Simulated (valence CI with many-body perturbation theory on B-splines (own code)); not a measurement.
## Lv111+: electric-dipole lines

Level of theory: configuration interaction combined with many-body perturbation theory (CI+MBPT): three valence electrons over a frozen Dirac-Fock core [He], a basis of 11 s, 11 p, 10 d, 8 f, 5 g, 2 h functions for each j, with the one-electron correlation potential Σ1, the two-electron term Σ2, the three-electron term Σ3, Breit, model QED; selected CI, second order for the rest, scaled by the run's own slope (own B-spline code, finite nucleus).

No measured spectrum was set against this ion. As an estimate, large intervals hold to a few tenths of a per cent, small ones and those within an open d or f shell to about a per cent. The start configuration was taken from a lighter ion of the sequence.

Lines 201 to 250 of 600 in falling wavelength, among levels below 54558 eV, chosen from the strongest by gf and those to the six lowest levels. Wavelengths and rates use the calculated energies. Electric multipoles are in the length gauge, E1 and E2 with the static RPA response of the core. Weak lines are less certain than strong ones. Lines between different terms over intervals too small for the method are left out, as are lines whose strength nearly cancels.

Levels are named by their leading jj configuration (3d3/2^4 stands for four electrons in 3d with j = 3/2), which in mixed levels can hold well under half, so a name can repeat and another be missing. Letters in brackets count levels of one name in rising energy.

```csv
λ vac (Å),Upper,Lower,A (s⁻¹),S (a.u.)
3.084,(2s 2p1/2 5g7/2) J=7/2 [b],(2s 2p1/2 4f5/2) J=7/2,5.49e+13,6.36e-03
3.081,(2s 2p1/2 5f7/2) J=5/2,(2s 2p1/2 4d5/2) J=3/2,3.55e+14,3.08e-02
3.081,(2p1/2^2 5f7/2) J=7/2,(2p1/2^2 4d5/2) J=5/2,4.06e+14,4.69e-02
3.080,(2s 2p1/2 5f7/2) J=7/2 [b],(2s 2p1/2 4d5/2) J=5/2 [b],3.68e+14,4.24e-02
3.079,(2s 2p1/2 5f7/2) J=5/2,(2s 2p1/2 4d5/2) J=5/2 [b],4.34e+13,3.76e-03
3.078,(2s 2p1/2 5f7/2) J=7/2 [a],(2s 2p1/2 4d5/2) J=5/2 [a],4.01e+14,4.61e-02
3.076,(2s 2p1/2 5f7/2) J=9/2,(2s 2p1/2 4d5/2) J=7/2,4.06e+14,5.83e-02
3.076,(2s^2 5f7/2) J=7/2,(2s^2 4d5/2) J=5/2,4.05e+14,4.65e-02
3.075,(2s 2p1/2 5f7/2) J=7/2 [b],(2s 2p1/2 4d5/2) J=7/2,3.32e+13,3.81e-03
3.000,(2p1/2^2 5d3/2) J=3/2,(2p1/2^2 4p3/2) J=3/2,4.34e+13,2.31e-03
2.997,(2s 2p1/2 3d3/2) J=3/2 [b],(2s 2p1/2 3p1/2) J=1/2 [b],9.08e+13,4.82e-03
2.995,(2s 2p1/2 5d3/2) J=5/2,(2s 2p1/2 4p3/2) J=5/2,3.76e+13,2.99e-03
2.995,(2s 2p1/2 5d3/2) J=3/2 [a],(2s 2p1/2 4p3/2) J=3/2 [a],4.25e+13,2.25e-03
2.994,(2p1/2 2p3/2 3d3/2) J=5/2 [b],(2p1/2 2p3/2 3p1/2) J=3/2 [b],1.05e+14,8.35e-03
2.991,(2s 2p1/2 3d3/2) J=1/2,(2s 2p1/2 3p1/2) J=1/2 [b],1.24e+14,3.29e-03
2.990,(2p1/2 2p3/2 3d3/2) J=3/2 [b],(2p1/2 2p3/2 3p1/2) J=3/2 [b],9.01e+13,4.76e-03
2.990,(2s^2 5d3/2) J=3/2,(2s^2 4p3/2) J=3/2,4.38e+13,2.31e-03
2.973,(2p1/2 2p3/2 3d3/2) J=1/2 [b],(2p1/2 2p3/2 3p1/2) J=3/2 [b],1.01e+14,2.63e-03
2.958,(2s 2p1/2 3p3/2) J=3/2 [b],(2s 2p1/2 3s) J=1/2 [b],1.11e+14,5.66e-03
2.954,(2s 2p1/2 3p3/2) J=1/2,(2s 2p1/2 3s) J=1/2 [b],1.63e+14,4.15e-03
2.951,(2p1/2 2p3/2 3p3/2) J=3/2 [a],(2p1/2 2p3/2 3s) J=3/2 [b],1.33e+14,6.74e-03
2.951,(2p1/2 2p3/2 3p3/2) J=1/2 [a],(2p1/2 2p3/2 3s) J=1/2,1.11e+14,2.81e-03
2.941,(2s 2p3/2 3p3/2) J=3/2 [a],(2s 2p3/2 3s) J=3/2 [a],1.80e+14,9.02e-03
2.939,(2p1/2 2p3/2 3p3/2) J=7/2,(2p1/2 2p3/2 3s) J=5/2,2.26e+14,2.26e-02
2.936,(2p1/2 2p3/2 3p3/2) J=5/2 [a],(2p1/2 2p3/2 3s) J=3/2 [a],2.19e+14,1.64e-02
2.932,(2s 2p3/2 3d3/2) J=5/2 [a],(2s 2p3/2 3p1/2) J=3/2 [a],7.91e+13,5.91e-03
2.932,(2s 2p3/2 3p3/2) J=5/2 [b],(2s 2p3/2 3s) J=3/2 [b],2.10e+14,1.57e-02
2.926,(2p1/2^2 3d3/2) J=3/2,(2p1/2^2 3p1/2) J=1/2,1.75e+14,8.66e-03
2.924,(2p1/2^2 3p3/2) J=3/2,(2p1/2^2 3s) J=1/2,2.31e+14,1.14e-02
2.924,(2s^2 3d3/2) J=3/2,(2s^2 3p1/2) J=1/2,1.51e+14,7.44e-03
2.923,(2s 2p3/2 3d3/2) J=5/2 [a],(2s 2p3/2 3p1/2) J=5/2,9.15e+13,6.77e-03
2.923,(2s 2p3/2 3d3/2) J=3/2 [b],(2s 2p3/2 3p1/2) J=3/2 [b],6.17e+13,3.04e-03
2.921,(2s 2p3/2 3d3/2) J=3/2 [a],(2s 2p3/2 3p1/2) J=3/2 [a],1.38e+14,6.78e-03
2.920,(2s 2p3/2 3d3/2) J=3/2 [b],(2s 2p3/2 3p1/2) J=1/2,8.08e+13,3.97e-03
2.920,(2s 2p3/2 3d3/2) J=5/2 [b],(2s 2p3/2 3p1/2) J=3/2 [b],1.61e+14,1.19e-02
2.918,(2s 2p3/2 3d3/2) J=7/2,(2s 2p3/2 3p1/2) J=5/2,1.69e+14,1.66e-02
2.917,(2s 2p3/2 3p3/2) J=5/2 [a],(2s 2p3/2 3s) J=3/2 [a],9.69e+13,7.12e-03
2.914,(2s 2p3/2 3p3/2) J=7/2,(2s 2p3/2 3s) J=5/2,2.38e+14,2.33e-02
2.912,(2p1/2 2p3/2 3p3/2) J=5/2 [b],(2p1/2 2p3/2 3s) J=3/2 [b],1.09e+14,7.96e-03
2.912,(2s 2p1/2 3d3/2) J=3/2 [a],(2s 2p1/2 3p1/2) J=1/2 [a],1.66e+14,8.07e-03
2.911,(2p1/2 2p3/2 3p3/2) J=3/2 [b],(2p1/2 2p3/2 3s) J=1/2,8.46e+13,4.12e-03
2.908,(2s 2p3/2 3d3/2) J=1/2 [a],(2s 2p3/2 3p1/2) J=3/2 [a],1.77e+14,4.29e-03
2.907,(2s 2p3/2 3p3/2) J=1/2 [a],(2s 2p3/2 3s) J=3/2 [a],1.91e+14,4.64e-03
2.907,(2s 2p1/2 3d3/2) J=5/2,(2s 2p1/2 3p1/2) J=3/2,1.77e+14,1.29e-02
2.907,(2p1/2 2p3/2 3d3/2) J=5/2 [a],(2p1/2 2p3/2 3p1/2) J=5/2,5.42e+13,3.94e-03
2.906,(2p1/2 2p3/2 3d3/2) J=5/2 [a],(2p1/2 2p3/2 3p1/2) J=3/2 [a],1.23e+14,8.98e-03
2.906,(2s 2p3/2 3p3/2) J=3/2 [b],(2s 2p3/2 3s) J=3/2 [b],1.07e+14,5.21e-03
2.904,(2s 2p1/2 3p3/2) J=3/2 [a],(2s 2p1/2 3s) J=1/2 [a],2.06e+14,9.97e-03
2.903,(2s 2p3/2 3d3/2) J=1/2 [b],(2s 2p3/2 3p1/2) J=1/2,1.27e+14,3.07e-03
2.902,(2s 2p1/2 3p3/2) J=5/2,(2s 2p1/2 3s) J=3/2,2.41e+14,1.75e-02
```

Run time: the run behind this took 2.7 min on one thread of Intel Xeon Platinum 8259CL (Skylake/Cascade Lake). The host was shared with other jobs.
